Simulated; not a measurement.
Reactions of CH$_{5}$FGeS, SMILES `[CH3][GeH]([F])[SH]`.

Isolated molecules relaxed with PBE0-D4/def2-TZVP; ΔE leaves out vibrations. CCSD(T)/CBS adds triple-zeta CCSD(T) − MP2 to the extrapolated MP2 energy (def2 sets, frozen cores). This one scheme is used for every species, atoms too. For atomizations the MP2-based limit and the directly extrapolated one differ by several kJ/mol either way, and by 10 to 25 for some Ge, Se and Sn compounds, so smaller differences from it don't rank the levels. Functionals use def2-TZVPP. B3LYP here is the variant with VWN-RPA as its local correlation; programs differ in this. Open shells (•) are unrestricted, without spin–orbit coupling. Spin–orbit coupling would lower the free atoms: a little for C, F, S; clearly for Ge. Elements past krypton have def2 core potentials. Bonds to Ge, I, Zn are less sure, by a few kJ/mol each and by 10 to 20 or more in all where they break to atoms, as the def2 sets lack core-valence functions. Scalar relativity is left out up to krypton. Each species was taken in one conformer, which may not be the lowest.

| reaction | CCSD(T)/CBS(def2) (kcal/mol) |
| --- | --- |
| `[CH3][GeH]([F])[SH]` → `[F][GeH]` + CH₃SH | 54.3 |
| `[CH3][GeH]([F])[SH]` + H₂ → `[F][GeH2][SH]` + CH₄ | ? |
| `[CH3][GeH]([F])[SH]` + `CC(C)I` → `CC(C)(C)I` + `[F][GeH2][SH]` | ? |
| `[CH3][GeH]([F])[SH]` + CH₃OH → `C[O][GeH]([F])[SH]` + CH₄ | -11.4 |
| `[CH3][GeH]([F])[SH]` → C• + F• + Ge• + 5 H• + S• | 725.9 |
| `[CH3][GeH]([F])[SH]` + `[CH3][Zn][CH2]C=O` → `[CH3][GeH]([F])[CH]=O` + `[CH3][Zn][CH2]S` | 35.0 |
| `[CH3][GeH]([F])[SH]` → `CF` + `[SH][GeH]` | 62.0 |
| `[CH3][GeH]([F])[SH]` + NH₃ → `[CH3][GeH]([NH2])[F]` + H₂S | ? |
| `[CH3][GeH]([F])[SH]` + SiH₄ → `[CH3][GeH]([SiH3])[SH]` + H–F | 12.3 |
| `[CH3][GeH]([F])[SH]` + `CCOB(Cl)Cl` → `CC[O][GeH]([CH3])[F]` + `SB(Cl)Cl` | 17.6 |

(1) Fill in the missing values. (Best estimate.)

Largest T1 diagnostic: 0.015, for `[CH3][Zn][CH2]C=O`.

Answers

(1) Computed: `[CH3][GeH]([F])[SH]` + H₂ → `[F][GeH2][SH]` + CH₄: -4.9 kcal/mol; `[CH3][GeH]([F])[SH]` + `CC(C)I` → `CC(C)(C)I` + `[F][GeH2][SH]`: +8.4 kcal/mol; `[CH3][GeH]([F])[SH]` + NH₃ → `[CH3][GeH]([NH2])[F]` + H₂S: +7.5 kcal/mol.

Wall times of runs on species here (2 to 15 atoms): PBE0-D4/def2-TZVPP single point (24 runs), 0.05 to 39 s each on 2 to 4 threads, plus one NVIDIA H100 GPU for 3 of the runs; CCSD(T)/def2-TZVPP single point (22 runs), 0.1 s to 3.4 min each on 2 to 4 threads, plus one NVIDIA H100 GPU for 4 of the runs; PBE0-D4/def2-TZVP relaxation (24 runs), 0.15 s to 1.8 min each on 2 to 4 threads, plus one NVIDIA H100 GPU for 5 of the runs; PBE0-D4/def2-TZVP vibrational analysis (17 runs), 0.15 s to 2.2 min each on 2 to 4 threads, plus one NVIDIA H100 GPU for one of the runs. They ran on various AMD EPYC, Arm Neoverse and Intel Xeon processors (where recorded). Some hosts and some GPUs were shared, and the program was a development build.
